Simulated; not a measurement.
Relaxation of Al3O (start arrangement: centred triangle, atoms in the order Al-Al-O-Al). Method: PBE0-D3(BJ)/def2-TZVP, unrestricted as run.

Input:
```yaml
crystal:
  periodic: [false, false, false]
  atoms:
    - { symbol: Al, position_ang: [0.0, 0.0, 0.0] }
    - { symbol: Al, position_ang: [2.1986, 0.0, 0.0] }
    - { symbol: O, position_ang: [-1.0993, 1.904, 0.0] }
    - { symbol: Al, position_ang: [-1.0993, -1.904, 0.0] }
basis:
  gaussian: { orbitals: def2-TZVP }
hamiltonian:
  xc: pbe0
  dispersion: d3bj
magnetization:
  spin_polarized: true
  initial_magnetization: 1
relax:
  f_tol: 0.004
  max_steps: 150
  escape_saddle: false
```

Output:

```
[...]
the calculation of the forces begins
reference -21825.89585538 eV, -802.0868785616 hartree; 24, 23 occupied and 118, 119 virtual orbitals, 988 factors
relax step  11: F+E_penalty+E_count = -21826.02175066 eV  Δ(F+E_penalty+E_count) = -3.012e-1 eV  max|allowed force component| = 8.678e-1 eV/Å  Δτ_max = 0.1947 Å  (49 SCF iters, accepted)
these checks for a lower state are left out or cut short: starts, cluster_reference, orbital_swaps, neighbouring_geometries, increment
integrals: 0.06 GiB planned
988 factors; their error is unknown
mean field: 0.76 GiB planned
mean field evaluation 416: about -21826.2742 eV, gradient 1.6e-5 eV
mean field -21826.27422437 eV, -802.1007833655 hartree, gradient 1.6e-5 eV, S^2 0.795256; 0 other end points of the search recorded, 0 dependent functions left out
the calculation of the forces begins
reference -21826.27425225 eV, -802.1007843903 hartree; 24, 23 occupied and 118, 119 virtual orbitals, 988 factors
relax step  12: F+E_penalty+E_count = -21826.40313232 eV  Δ(F+E_penalty+E_count) = -3.814e-1 eV  max|allowed force component| = 1.353e0 eV/Å  Δτ_max = 0.2000 Å  (49 SCF iters, accepted)
these checks for a lower state are left out or cut short: starts, cluster_reference, orbital_swaps, neighbouring_geometries, increment
integrals: 0.06 GiB planned
988 factors; their error is unknown
mean field: 0.76 GiB planned
mean field -21826.75171980 eV, -802.1183309990 hartree, gradient 2.5e-5 eV, S^2 0.792980; 0 other end points of the search recorded, 0 dependent functions left out
the calculation of the forces begins
reference -21826.75174713 eV, -802.1183320032 hartree; 24, 23 occupied and 118, 119 virtual orbitals, 988 factors
relax step  13: F+E_penalty+E_count = -21826.87728500 eV  Δ(F+E_penalty+E_count) = -4.742e-1 eV  max|allowed force component| = 1.389e0 eV/Å  Δτ_max = 0.1948 Å  (47 SCF iters, accepted)
these checks for a lower state are left out or cut short: starts, cluster_reference, orbital_swaps, neighbouring_geometries, increment
integrals: 0.06 GiB planned
988 factors; their error is unknown
mean field: 0.76 GiB planned
mean field -21827.34685125 eV, -802.1402016764 hartree, gradient 1.1e-5 eV, S^2 0.787019; 0 other end points of the search recorded, 0 dependent functions left out
the calculation of the forces begins
reference -21827.34687772 eV, -802.1402026490 hartree; 24, 23 occupied and 118, 119 virtual orbitals, 988 factors
relax step  14: F+E_penalty+E_count = -21827.46511411 eV  Δ(F+E_penalty+E_count) = -5.878e-1 eV  max|allowed force component| = 1.699e0 eV/Å  Δτ_max = 0.1902 Å  (49 SCF iters, accepted)
these checks for a lower state are left out or cut short: starts, cluster_reference, orbital_swaps, neighbouring_geometries, increment
integrals: 0.06 GiB planned
988 factors; their error is unknown
mean field: 0.77 GiB planned
mean field -21827.89531902 eV, -802.1603574953 hartree, gradient 2.1e-5 eV, S^2 0.785467; 0 other end points of the search recorded, 0 dependent functions left out
the calculation of the forces begins
reference -21827.89534488 eV, -802.1603584456 hartree; 24, 23 occupied and 118, 119 virtual orbitals, 988 factors
relax step  15: F+E_penalty+E_count = -21828.01707566 eV  Δ(F+E_penalty+E_count) = -5.520e-1 eV  max|allowed force component| = 1.233e0 eV/Å  Δτ_max = 0.1945 Å  (50 SCF iters, accepted)
these checks for a lower state are left out or cut short: starts, cluster_reference, orbital_swaps, neighbouring_geometries, increment
integrals: 0.06 GiB planned
988 factors; their error is unknown
mean field: 0.77 GiB planned
mean field -21828.28100024 eV, -802.1745310186 hartree, gradient 1.7e-5 eV, S^2 0.781518; 0 other end points of the search recorded, 0 dependent functions left out
the calculation of the forces begins
reference -21828.28102519 eV, -802.1745319355 hartree; 24, 23 occupied and 118, 119 virtual orbitals, 988 factors
relax step  16: F+E_penalty+E_count = -21828.40076773 eV  Δ(F+E_penalty+E_count) = -3.837e-1 eV  max|allowed force component| = 9.484e-1 eV/Å  Δτ_max = 0.1959 Å  (50 SCF iters, accepted)
these checks for a lower state are left out or cut short: starts, cluster_reference, orbital_swaps, neighbouring_geometries, increment
integrals: 0.06 GiB planned
988 factors; their error is unknown
mean field: 0.77 GiB planned
mean field evaluation 448: about -21828.2683 eV, gradient 6.4e0 eV
mean field -21828.62161920 eV, -802.1870485345 hartree, gradient 9.7e-6 eV, S^2 0.777212; 0 other end points of the search recorded, 0 dependent functions left out
the calculation of the forces begins
reference -21828.62164404 eV, -802.1870494474 hartree; 24, 23 occupied and 118, 119 virtual orbitals, 988 factors
relax step  17: F+E_penalty+E_count = -21828.73924499 eV  Δ(F+E_penalty+E_count) = -3.385e-1 eV  max|allowed force component| = 1.207e0 eV/Å  Δτ_max = 0.1953 Å  (47 SCF iters, accepted)
these checks for a lower state are left out or cut short: starts, cluster_reference, orbital_swaps, neighbouring_geometries, increment
integrals: 0.06 GiB planned
988 factors; their error is unknown
mean field: 0.78 GiB planned
mean field -21828.88028434 eV, -802.1965543029 hartree, gradient 2.0e-5 eV, S^2 0.773224; 0 other end points of the search recorded, 0 dependent functions left out
the calculation of the forces begins
reference -21828.88030898 eV, -802.1965552086 hartree; 24, 23 occupied and 118, 119 virtual orbitals, 988 factors
relax step  18: F+E_penalty+E_count = -21829.00497349 eV  Δ(F+E_penalty+E_count) = -2.657e-1 eV  max|allowed force component| = 2.132e-1 eV/Å  Δτ_max = 0.1933 Å  (48 SCF iters, accepted)
these checks for a lower state are left out or cut short: starts, cluster_reference, orbital_swaps, neighbouring_geometries, increment
integrals: 0.06 GiB planned
988 factors; their error is unknown
mean field: 0.77 GiB planned
mean field -21828.88984485 eV, -802.1969056451 hartree, gradient 2.3e-5 eV, S^2 0.773194; 0 other end points of the search recorded, 0 dependent functions left out
the calculation of the forces begins
reference -21828.88986947 eV, -802.1969065502 hartree; 24, 23 occupied and 118, 119 virtual orbitals, 988 factors
relax step  19: F+E_penalty+E_count = -21829.01532498 eV  Δ(F+E_penalty+E_count) = -1.035e-2 eV  max|allowed force component| = 1.008e-1 eV/Å  Δτ_max = 0.0620 Å  (44 SCF iters, accepted)
these checks for a lower state are left out or cut short: starts, cluster_reference, orbital_swaps, neighbouring_geometries, increment
integrals: 0.06 GiB planned
988 factors; their error is unknown
mean field: 0.77 GiB planned
mean field -21828.89097594 eV, -802.1969472121 hartree, gradient 1.6e-5 eV, S^2 0.773008; 0 other end points of the search recorded, 0 dependent functions left out
the calculation of the forces begins
reference -21828.89100058 eV, -802.1969481177 hartree; 24, 23 occupied and 118, 119 virtual orbitals, 988 factors
relax step  20: F+E_penalty+E_count = -21829.01614801 eV  Δ(F+E_penalty+E_count) = -8.230e-4 eV  max|allowed force component| = 1.343e-2 eV/Å  Δτ_max = 0.0101 Å  (40 SCF iters, accepted)
these checks for a lower state are left out or cut short: starts, cluster_reference, orbital_swaps, neighbouring_geometries, increment
integrals: 0.06 GiB planned
988 factors; their error is unknown
mean field: 0.77 GiB planned
mean field evaluation 480: about -21828.8489 eV, gradient 7.2e-2 eV
mean field -21828.89096213 eV, -802.1969467047 hartree, gradient 4.6e-5 eV, S^2 0.773018; 0 other end points of the search recorded, 0 dependent functions left out
the calculation of the forces begins
reference -21828.89098677 eV, -802.1969476102 hartree; 24, 23 occupied and 118, 119 virtual orbitals, 988 factors
relax step  21: F+E_penalty+E_count = -21829.01616342 eV  Δ(F+E_penalty+E_count) = -1.541e-5 eV  max|allowed force component| = 1.107e-3 eV/Å  Δτ_max = 0.0012 Å  (35 SCF iters, accepted)
integrals: 0.06 GiB planned
988 factors; their error is unknown
mean field: 0.77 GiB planned
mean field evaluation 512: about -21828.8910 eV, gradient 4.6e-5 eV
mean field -21828.89096213 eV, -802.1969467047 hartree, gradient 4.6e-5 eV, S^2 0.773018; 2 other end points of the search recorded, 0 dependent functions left out
the calculation of the forces begins
reference -21828.89098677 eV, -802.1969476102 hartree; 24, 23 occupied and 118, 119 virtual orbitals, 988 factors
Total energy: -21829.01618806 eV, -802.2015486726 hartree
Atom 0 at     0.819304    -1.363844     0.000202 Å, force    -0.000361    -0.000143    -0.000000 eV/Å
Atom 1 at     1.224398     1.441238    -0.000075 Å, force     0.000746     0.001107    -0.000000 eV/Å
Atom 2 at    -0.196053     0.326380    -0.000048 Å, force    -0.000595    -0.001046     0.000000 eV/Å
Atom 3 at    -1.847648    -0.403774    -0.000079 Å, force     0.000210     0.000083     0.000000 eV/Å
Dipole moment:    -0.103169     0.171534    -0.000025 e Å
```

Vibrations at the relaxed geometry, end of the output:

```
integrals: 0.06 GiB planned
988 factors; their error is unknown
mean field: 0.78 GiB planned
mean field evaluation 128: about -21828.8908 eV, gradient 6.5e-2 eV
mean field -21828.89085857 eV, -802.1969428986 hartree, gradient 2.6e-6 eV, S^2 0.772983; 0 other end points of the search recorded, 0 dependent functions left out
the calculation of the forces begins
reference -21828.89088321 eV, -802.1969438043 hartree; 24, 23 occupied and 118, 119 virtual orbitals, 988 factors
Total energy: -21829.01618806 eV, -802.2015486726 hartree
Atom 0 at     0.819304    -1.363844     0.000202 Å, force    -0.000359    -0.000146    -0.000000 eV/Å
Atom 1 at     1.224398     1.441238    -0.000075 Å, force     0.000746     0.001105    -0.000000 eV/Å
Atom 2 at    -0.196053     0.326380    -0.000048 Å, force    -0.000593    -0.001039     0.000000 eV/Å
Atom 3 at    -1.847648    -0.403774    -0.000079 Å, force     0.000205     0.000080     0.000000 eV/Å
Dipole moment:    -0.103171     0.171532    -0.000025 e Å
Vibrations: 146.25 162.93 173.87 333.28 422.28 660.76 cm⁻¹, zero-point energy 0.117746 eV
```

Outcome: the atoms rearrange to a network that is planar, 5 bonds (2 Al with 2 neighbours, 1 Al with 3 neighbours, 1 O with 3 neighbours); minimum. The multiplicity was held at 2; other spin states were not compared, and one may lie lower. <S²> = 0.77. Bonds are judged by distance (1.2 times the sum of covalent radii, 1.32 for bridging hydrogen, 1.5 where pieces are held stiffly; atoms across a flat four-ring of two O, N, S or halogen bridges, and doubly bridged s-block atoms, are not joined).
